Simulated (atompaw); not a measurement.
# americium: one change to a PAW (atompaw) potential, before and after

atompaw 4.2.0.5 input, output lines left out:

```
Am 95
GGA-PBE scalarrelativistic loggrid 2001 logderivrange -6 5 276
7 7 6 5 0 0
7 1 0
6 2 0
5 3 7
0 0 0
c
c
c
c
c
v
v
c
c
c
c
v
v
c
c
c
v
c
c
2
3.00 2.60 2.85 2.10
n
n
y
1.4
n
custom polynom2 7 10 vanderbiltortho sinc
3 -0.5 troulliermartins
1.50
3.00
2.85
3.00
3.00
3.00
```

Change: wave 6p (bound): rc 2.85 bohr becomes 6p (bound): rc 1.86 bohr.

Cutoffs: the cutoffs (Ry, on a coarse ladder) from which the occupation-weighted sum of valence levels, in a spherical-Bessel basis at the reference potential, stays within 10 and 1 mRy of its value at 400 Ry; they do not see the model core or the augmentation charge, which bear on the density cutoff.

Q: What does the change do?

A: The potential gets softer (25 Ry and 50 Ry → 21 Ry and 30 Ry); the bound ghosts move from f, p, s to f, s; the range in which the p phases agree narrows (upper end at the end of the scan → 0.3).

```tsv
quantity	base	changed
cutoff, loose	25 Ry	21 Ry
cutoff, tight	50 Ry	30 Ry
loose cutoff by channel (10 mRy a level)	s 18 Ry, p 10 Ry	s 18 Ry, p 12 Ry
bound ghosts	s, p, f	s, f
s: phases at 3.01 bohr within 0.05 rad from the reference energy up to (Ry; the scan ends near 5)	3.7	3.7
p: phases at 3.01 bohr within 0.05 rad from the reference energy up to (Ry; the scan ends near 5)	to the end of the scan	0.3
d: phases at 3.01 bohr within 0.05 rad from the reference energy up to (Ry; the scan ends near 5)	2.6	2.6
lowest overlap eigenvalue by channel	s 0.26, p 0.77, d 0.87	s 0.26, p 0.41, d 0.87
```

 A true bound ghost makes a file unfit for plane-wave use even where its test errors are small: the radial tests pick states by their node count and pass the ghost by. The cutoffs see the waves, projectors and local potential, not the compensation charge or the core.

Of two timed runs behind this, the shorter took 31 s of wall time and the longer 59 s, on one thread (processor not recorded).
